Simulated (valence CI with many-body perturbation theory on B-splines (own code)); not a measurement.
# Forbidden lines of Rf⁹⁰⁺

Calculated by valence CI with perturbative core correlation (CI+MBPT): four valence electrons over a frozen Dirac-Fock core [Ne], a basis of 11 s, 11 p, 9 d, 7 f, 5 g, 2 h, 1 i functions for each j, with the one-electron correlation potential Σ1, the two-electron term Σ2, the three-electron term Σ3, Breit, model QED; selected CI, second order for the rest (own B-spline code, finite nucleus).

No measured spectrum was set against this ion. As an estimate, large intervals hold to a few tenths of a per cent, small ones and those within an open d or f shell to about a per cent.

Lines 1 to 23 of 23 in falling wavelength, among levels below 41957 × 10³ cm⁻¹, chosen from the decays that carry over 1 % of a level's rate. Wavelengths and rates use the calculated energies. Electric multipoles are in the length gauge, E1 and E2 with the static RPA response of the core. S is in atomic units (e²a₀⁴ for E2 and M2, e²a₀⁶ for E3), for M1 in squared Bohr magnetons. Weak lines are less certain than strong ones. Lines between different terms over intervals too small for the method are left out, as are lines whose strength nearly cancels.

Levels are named by their leading jj configuration (3d3/2^4 stands for four electrons in 3d with j = 3/2), which in mixed levels can hold well under half, so a name can repeat and another be missing. Letters in brackets count levels of one name in rising energy.

```
λ vac (nm)                           Upper                   Lower  Type   A (s⁻¹)  S (a.u.)
    0.6509  (3s 3p1/2 3p3/2 3d5/2) J=4 [a]  (3s 3p1/2^2 3d5/2) J=3    M1  3.38e+10  3.11e+00
    0.6424      (3s 3p1/2 3p3/2 3d3/2) J=0  (3s 3p1/2^2 3d3/2) J=1    M1  3.47e+10  3.41e-01
    0.6414  (3s 3p1/2 3p3/2 3d3/2) J=1 [a]  (3s 3p1/2^2 3d3/2) J=1    M1  3.27e+10  9.59e-01
    0.6393      (3s 3p1/2 3p3/2 3d5/2) J=5  (3s 3p1/2^2 3d5/2) J=3    E2  3.70e+09  3.88e-04
    0.6345          (3s^2 3p3/2 3d5/2) J=4  (3s^2 3p1/2 3d5/2) J=3    M1  3.22e+10  2.74e+00
    0.6345          (3s^2 3p3/2 3d5/2) J=4  (3s^2 3p1/2 3d5/2) J=3    E2  1.58e+09  1.31e-04
    0.6336      (3s 3p1/2 3p3/2 3d3/2) J=4  (3s 3p1/2^2 3d3/2) J=2    E2  4.12e+09  3.38e-04
    0.6331          (3s^2 3p3/2 3d5/2) J=4  (3s^2 3p1/2 3d5/2) J=2    E2  2.93e+09  2.40e-04
    0.6304          (3s^2 3p1/2 3p3/2) J=1      (3s^2 3p1/2^2) J=0    M1  4.23e+10  1.18e+00
    0.6277          (3s^2 3p3/2 3d5/2) J=2  (3s^2 3p1/2 3d5/2) J=2    M1  2.50e+10  1.15e+00
    0.6265          (3s^2 3p1/2 3p3/2) J=2      (3s^2 3p1/2^2) J=0    E2  3.92e+09  1.69e-04
    0.6259              (3s^2 3p3/2^2) J=2  (3s^2 3p1/2 3p3/2) J=2    M1  3.22e+10  1.46e+00
    0.6259              (3s^2 3p3/2^2) J=2  (3s^2 3p1/2 3p3/2) J=2    E2  6.91e+09  2.96e-04
    0.6220              (3s^2 3p3/2^2) J=2  (3s^2 3p1/2 3p3/2) J=1    M1  3.23e+10  1.44e+00
    0.6220              (3s^2 3p3/2^2) J=2  (3s^2 3p1/2 3p3/2) J=1    E2  3.00e+09  1.25e-04
    0.6161              (3s^2 3p3/2^2) J=0  (3s^2 3p1/2 3p3/2) J=2    E2  1.05e+10  8.30e-05
    0.6132          (3s^2 3p3/2 3d5/2) J=1  (3s^2 3p1/2 3d5/2) J=2    M1  3.28e+10  8.42e-01
    0.6123              (3s^2 3p3/2^2) J=0  (3s^2 3p1/2 3p3/2) J=1    M1  6.69e+10  5.69e-01
    0.4757      (3s 3p1/2 3p3/2 3d3/2) J=4  (3s^2 3p1/2 3p3/2) J=2    E2  1.05e+10  2.05e-04
    0.4733          (3s 3p1/2 3d3/2^2) J=3  (3s^2 3p1/2 3d3/2) J=2    E2  1.72e+10  2.55e-04
    0.4717          (3s 3p1/2^2 3d3/2) J=2      (3s^2 3p1/2^2) J=0    E2  1.33e+10  1.39e-04
    0.4085  (3s 3p1/2 3p3/2 3d5/2) J=1 [a]  (3s^2 3p1/2 3p3/2) J=1    E2  3.67e+10  1.12e-04
    0.4061          (3s 3p1/2^2 3d5/2) J=2      (3s^2 3p1/2^2) J=0    E2  4.80e+10  2.37e-04
```

Cost: the calculation behind this took 3 min on one thread of Arm Neoverse V2. The host was shared, so the time is rough.
